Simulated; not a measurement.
The numbers below are computed, except where a source is named.
Neutral tungsten, configuration [Xe] 4f14 5d4 5f2 (not the ground configuration).

Code: a radial shooting solver on a logarithmic mesh with Libxc functionals. Model: scalar-relativistic Kohn-Sham, exchange-only LDA, spin-polarised, spherical densities, finite nucleus; open shells are filled with parallel spins first (spin-orbit coupling, left out, can overturn this in heavy ions); Fermi nuclear charge, rms radius 5.3658 fm.

Energy parts (hartree):
| part | energy |
|---|---|
| total | -16122.4024 |
| kinetic | 17759.7503 |
| electron-nucleus | -39852.2618 |
| Hartree | 6275.5490 |
| exchange | -305.4398 |

Orbitals (lengths in bohr, moments of r in powers of bohr):
[
 {"orbital": "1s up", "occ.": "1", "eigenvalue (hartree)": "-2551.090", "<r^2>": "0.0004637"},
 {"orbital": "1s down", "occ.": "1", "eigenvalue (hartree)": "-2551.090", "<r^2>": "0.0004637"},
 {"orbital": "2s up", "occ.": "1", "eigenvalue (hartree)": "-440.6280", "<r^2>": "0.007130"},
 {"orbital": "2s down", "occ.": "1", "eigenvalue (hartree)": "-440.6218", "<r^2>": "0.007130"},
 {"orbital": "2p up", "occ.": "3", "eigenvalue (hartree)": "-385.6508", "<r^2>": "0.005895"},
 {"orbital": "2p down", "occ.": "3", "eigenvalue (hartree)": "-385.6458", "<r^2>": "0.005895"},
 {"orbital": "3s up", "occ.": "1", "eigenvalue (hartree)": "-101.6930", "<r^2>": "0.04631"},
 {"orbital": "3s down", "occ.": "1", "eigenvalue (hartree)": "-101.6909", "<r^2>": "0.04631"},
 {"orbital": "3p up", "occ.": "3", "eigenvalue (hartree)": "-85.40521", "<r^2>": "0.04705"},
 {"orbital": "3p down", "occ.": "3", "eigenvalue (hartree)": "-85.40291", "<r^2>": "0.04705"},
 {"orbital": "3d up", "occ.": "5", "eigenvalue (hartree)": "-66.60282", "<r^2>": "0.03901"},
 {"orbital": "3d down", "occ.": "5", "eigenvalue (hartree)": "-66.59882", "<r^2>": "0.03901"},
 {"orbital": "4s up", "occ.": "1", "eigenvalue (hartree)": "-21.19679", "<r^2>": "0.2286"},
 {"orbital": "4s down", "occ.": "1", "eigenvalue (hartree)": "-21.19138", "<r^2>": "0.2285"},
 {"orbital": "4p up", "occ.": "3", "eigenvalue (hartree)": "-15.84966", "<r^2>": "0.2604"},
 {"orbital": "4p down", "occ.": "3", "eigenvalue (hartree)": "-15.84412", "<r^2>": "0.2603"},
 {"orbital": "4d up", "occ.": "5", "eigenvalue (hartree)": "-9.06310", "<r^2>": "0.3037"},
 {"orbital": "4d down", "occ.": "5", "eigenvalue (hartree)": "-9.05591", "<r^2>": "0.3033"},
 {"orbital": "4f up", "occ.": "7", "eigenvalue (hartree)": "-1.54324", "<r^2>": "0.4706"},
 {"orbital": "4f down", "occ.": "7", "eigenvalue (hartree)": "-1.52676", "<r^2>": "0.4591"},
 {"orbital": "5s up", "occ.": "1", "eigenvalue (hartree)": "-3.25545", "<r^2>": "1.289"},
 {"orbital": "5s down", "occ.": "1", "eigenvalue (hartree)": "-3.18759", "<r^2>": "1.267"},
 {"orbital": "5p up", "occ.": "3", "eigenvalue (hartree)": "-1.94850", "<r^2>": "1.785"},
 {"orbital": "5p down", "occ.": "3", "eigenvalue (hartree)": "-1.85703", "<r^2>": "1.739"},
 {"orbital": "5d up", "occ.": "4", "eigenvalue (hartree)": "-0.52058", "<r^2>": "4.241"},
 {"orbital": "5d down", "occ.": "0", "eigenvalue (hartree)": "-0.38833", "<r^2>": "4.183"},
 {"orbital": "5f up", "occ.": "2", "eigenvalue (hartree)": "-0.01667", "<r^2>": "127.3"},
 {"orbital": "6s up", "occ.": "0", "eigenvalue (hartree)": "-0.50797", "<r^2>": "8.774"},
 {"orbital": "6s down", "occ.": "0", "eigenvalue (hartree)": "-0.37025", "<r^2>": "9.339"},
 {"orbital": "6p up", "occ.": "0", "eigenvalue (hartree)": "-0.27652", "<r^2>": "14.64"},
 {"orbital": "6p down", "occ.": "0", "eigenvalue (hartree)": "-0.15932", "<r^2>": "16.69"}
]

The highest occupied level is 5f up at -0.453 eV. The configuration is held as typed, so some empty levels lie below it. The spin density at the nucleus is -19.70 e/bohr^3 (1s -0.17, 2s -0.94, 3s 0.08, 4s 0.52, 5s -19.19).

Time and hardware: the calculation behind this took 0.3 s (wall time) on one thread (processor not recorded).
